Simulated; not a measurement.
# Molecular dynamics of CH10GeSi

Input:

```yaml
crystal:
  periodic: [false, false, false]
  atoms:
    - { symbol: Ge, position_ang: [0.159087, -0.082361, 0.085642] }
    - { symbol: C, position_ang: [-0.26218, 0.159397, 2.310875] }
    - { symbol: H, position_ang: [-1.34983, 0.288926, 2.233077] }
    - { symbol: H, position_ang: [-0.032396, -0.474159, 3.187626] }
    - { symbol: H, position_ang: [0.263205, 1.118513, 2.415699] }
    - { symbol: H, position_ang: [1.617548, 0.196054, -0.294311] }
    - { symbol: H, position_ang: [-0.59304, 1.299572, 0.005547] }
    - { symbol: H, position_ang: [-0.689808, -1.056707, -0.747662] }
    - { symbol: Si, position_ang: [1.209378, -2.633451, 0.964632] }
    - { symbol: H, position_ang: [0.15637, -3.712789, 1.016848] }
    - { symbol: H, position_ang: [1.97497, -2.886577, -0.309849] }
    - { symbol: H, position_ang: [2.172725, -2.952089, 2.082849] }
    - { symbol: H, position_ang: [0.319069, -0.86233, 1.651527] }
basis:
  gaussian: { orbitals: def2-SVP }
hamiltonian:
  xc: pbe0
  dispersion: d4
md:
  timestep: 0.5
  n_steps: 200
  ensemble: nve
  temperature: 300.0
  initial_velocities: maxwell_boltzmann
  seed: 3990
```

Run as:

```bash
$ dft run input.yaml --threads 4 --pin off --max-ram 5120MiB --backend cpu --events-out ev --progress --plain --runs-dir out
```

It starts at the highest image of a converged band. Of that band: Neighbouring images differ by up to 2.9 eV, so the band resolves the path poorly. A vibrational analysis at the climbing image gives one clearly imaginary mode, 1566i cm⁻¹: a first-order saddle point.

Output, in part (step lines, the closing report, with atoms numbered from 0):

```
md step     0: t =     0.00 fs  T =   300.0 K  F+E_penalty+E_count = -65569.49088207 eV  E_kin = 0.426558 eV  conserved = -65569.06432407 eV  (26 SCF iters)
md step     1: t =     0.50 fs  T =   293.9 K  F+E_penalty+E_count = -65569.48208967 eV  E_kin = 0.417874 eV  conserved = -65569.06421531 eV  (26 SCF iters)
md step     2: t =     1.00 fs  T =   276.9 K  F+E_penalty+E_count = -65569.45760059 eV  E_kin = 0.393751 eV  conserved = -65569.06384911 eV  (25 SCF iters)
md step     3: t =     1.50 fs  T =   253.1 K  F+E_penalty+E_count = -65569.42324892 eV  E_kin = 0.359921 eV  conserved = -65569.06332779 eV  (26 SCF iters)
md step     4: t =     2.00 fs  T =   228.1 K  F+E_penalty+E_count = -65569.38721048 eV  E_kin = 0.324376 eV  conserved = -65569.06283401 eV  (26 SCF iters)
md step     5: t =     2.50 fs  T =   207.2 K  F+E_penalty+E_count = -65569.35718866 eV  E_kin = 0.294641 eV  conserved = -65569.06254738 eV  (25 SCF iters)
md step     6: t =     3.00 fs  T =   193.5 K  F+E_penalty+E_count = -65569.33768466 eV  E_kin = 0.275141 eV  conserved = -65569.06254370 eV  (26 SCF iters)
md step     7: t =     3.50 fs  T =   187.1 K  F+E_penalty+E_count = -65569.32884299 eV  E_kin = 0.266089 eV  conserved = -65569.06275406 eV  (26 SCF iters)
[... lines left out ...]
Total energy: -65572.28050712 eV, -2409.7368621485 hartree
Atom 0 at     0.301964    -0.300336    -0.666479 Å, force     0.647193    -1.623417     0.932618 eV/Å
Atom 1 at    -0.871166     0.652605     6.028215 Å, force    -2.046396     0.358659     0.368684 eV/Å
Atom 2 at    -0.687260     0.360319     5.032445 Å, force     0.267526    -0.414062    -1.749790 eV/Å
Atom 3 at     0.032351     1.056128     6.416402 Å, force     0.943851     0.312515     0.889686 eV/Å
Atom 4 at    -1.285828    -0.222327     6.533975 Å, force     0.350573    -0.129412     0.472302 eV/Å
Atom 5 at    -0.193589     0.962744     0.101357 Å, force     0.139630    -0.426405    -0.212732 eV/Å
Atom 6 at    -0.459489    -0.620199    -1.973001 Å, force    -0.208188    -0.011668     0.336767 eV/Å
Atom 7 at     1.770584    -0.282181    -1.092725 Å, force     0.254504     0.649127    -0.152545 eV/Å
Atom 8 at     1.162052    -2.396791     0.841516 Å, force    -0.323002     0.852374     0.231790 eV/Å
Atom 9 at     0.557740    -3.719380     1.217119 Å, force    -0.598873     0.254300    -0.211864 eV/Å
Atom 10 at     2.370631    -2.853406     0.133569 Å, force     0.368465     0.118636    -0.493094 eV/Å
Atom 11 at     1.698577    -1.900215     2.181051 Å, force    -0.282009     0.189552    -0.425925 eV/Å
Atom 12 at    -1.684628     1.412063     6.019798 Å, force     0.486727    -0.130199     0.014102 eV/Å
Dipole moment:    -0.155231     0.175506    -0.119799 e Å
```

The steps, from the saved trajectory:

```csv
time (fs),T (K),potential energy less start (eV),conserved less start (meV/atom)
0,300,0.000,0.00
3,194,0.153,0.14
6,191,0.156,0.10
9,274,0.038,0.04
12,336,-0.049,0.19
15,701,-0.571,-0.05
18,883,-0.827,0.16
21,1309,-1.436,-0.06
24,1628,-1.887,0.04
27,1876,-2.240,0.08
30,2163,-2.648,0.01
33,2344,-2.905,0.10
36,2542,-3.188,-0.03
39,2636,-3.321,0.07
42,2747,-3.479,-0.03
45,2685,-3.389,0.08
48,2562,-3.216,0.05
51,2418,-3.010,0.08
54,2360,-2.928,0.03
57,2231,-2.746,0.01
60,2151,-2.631,0.07
63,2196,-2.695,0.03
66,2231,-2.745,0.10
69,2347,-2.910,0.05
72,2414,-3.005,0.06
75,2541,-3.186,0.05
78,2668,-3.368,-0.04
81,2671,-3.370,0.06
84,2685,-3.391,0.01
87,2566,-3.222,0.08
90,2454,-3.061,0.08
93,2341,-2.901,0.01
96,2213,-2.718,0.13
99,2294,-2.835,-0.05
```

The run went to its last step. The conserved energy stayed within 0.2 meV per atom of its start (net change 0.016 meV per atom), so the integration is sound. The kinetic energy rose, since the run started high on the potential surface and went downhill. It ends in pieces (CH4 + GeH6Si), so much of that is their flight and rotation, not heat. A run of 0.1 ps of so small a system gives no equilibrium averages. The orbitals stay closed-shell, which can raise the energy where a bond breaks towards radicals; this wasn't checked here.

Between its relaxed ends the band would form Ge1–Si9, C2–H13 and break Ge1–C2, Si9–H13. These pairs go: Ge1–Si9 2.90 → 2.72 Å, C2–H13 1.35 → 1.11 Å, Ge1–C2 2.28 → 6.86 Å, Si9–H13 2.10 → 7.03 Å. In the last frame they stand as after the step (other bonds may differ from the relaxed reactants and products). Also parted: Ge1–H13 1.76 → 7.18 Å. It ends as CH4 + GeH6Si. Pairs count as bonded within 1.25 times the sum of covalent radii (0.12 Å more for H–H).

Last frame:

```xyz
13
Properties=species:S:1:pos:R:3
Ge 0.302 -0.300 -0.666
C -0.871 0.653 6.028
H -0.687 0.360 5.032
H 0.032 1.056 6.416
H -1.286 -0.222 6.534
H -0.194 0.963 0.101
H -0.460 -0.620 -1.973
H 1.771 -0.282 -1.093
Si 1.162 -2.397 0.842
H 0.558 -3.719 1.217
H 2.371 -2.853 0.134
H 1.699 -1.900 2.181
H -1.685 1.412 6.020
```

Run time: 5.1 min on 4 threads of Arm Neoverse V1, on a shared host, peak memory 0.28 GiB.
